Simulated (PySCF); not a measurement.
Compound: C₃H₇FSi.
SMILES with atom numbers: `[CH2:1]=[CH:2][CH2:3][SiH2:4][F:5]` (hydrogens: H6, H7 on C1; H8 on C2; H9, H10 on C3; H11, H12 on Si4)

The calculation used PySCF 2.14.0, PBE0-D3(BJ)/def2-SVP geometry optimisation, gas phase.

Task: What internal coordinates does the optimisation give?

Result: 
```csv
bond,length (Å)
C1=C2,1.336
C2–C3,1.496
C3–Si4,1.876
Si4–F5,1.630
C1–H6,1.095
C1–H7,1.093
C2–H8,1.097
"C3–H9, C3–H10",1.102
"Si4–H11, Si4–H12",1.490
```

Bonds in one row agree within 0.01 Å and their mean is given. A selection of angles:
```csv
angle,degrees
C2–C1–H6,121.6
C2–C1–H7,121.3
H6–C1–H7,117.1
C1–C2–C3,125.3
C1–C2–H8,118.4
C3–C2–H8,116.1
C2–C3–Si4,108.0
C2–C3–H9,111.9
Si4–C3–H9,109.2
Si4–C3–H10,108.3
H9–C3–H10,107.6
C3–Si4–F5,109.9
C3–Si4–H11,109.9
C3–Si4–H12,110.6
F5–Si4–H11,107.8
H11–Si4–H12,110.7
```

Dihedral angles: C1–C2–C3–Si4 -90°; C2–C3–Si4–F5 -174° (antiperiplanar). The mirror-image conformer, all signs reversed, is as good.

Si4 (fluorine-bound silicon) is tetrahedral (angles from 107.8° to 110.7°). The C–C distances run from 1.336 Å (C1=C2, drawn double) to 1.496 Å (C2–C3, drawn single), a spread of 0.160 Å.

Point group: C1 (no symmetry element, even within 0.4 Å). No PBE0-D3(BJ)/def2-SVP frequencies stand behind this structure, so it isn't proved a minimum. One conformer, not necessarily the lowest.

Run time: the PBE0-D3(BJ)/def2-SVP geometry optimisation behind this (12 atoms in its input) took 54 s of wall time on one thread of Arm Neoverse V1, with a peak memory of 0.46 GiB. The host was shared with other jobs.
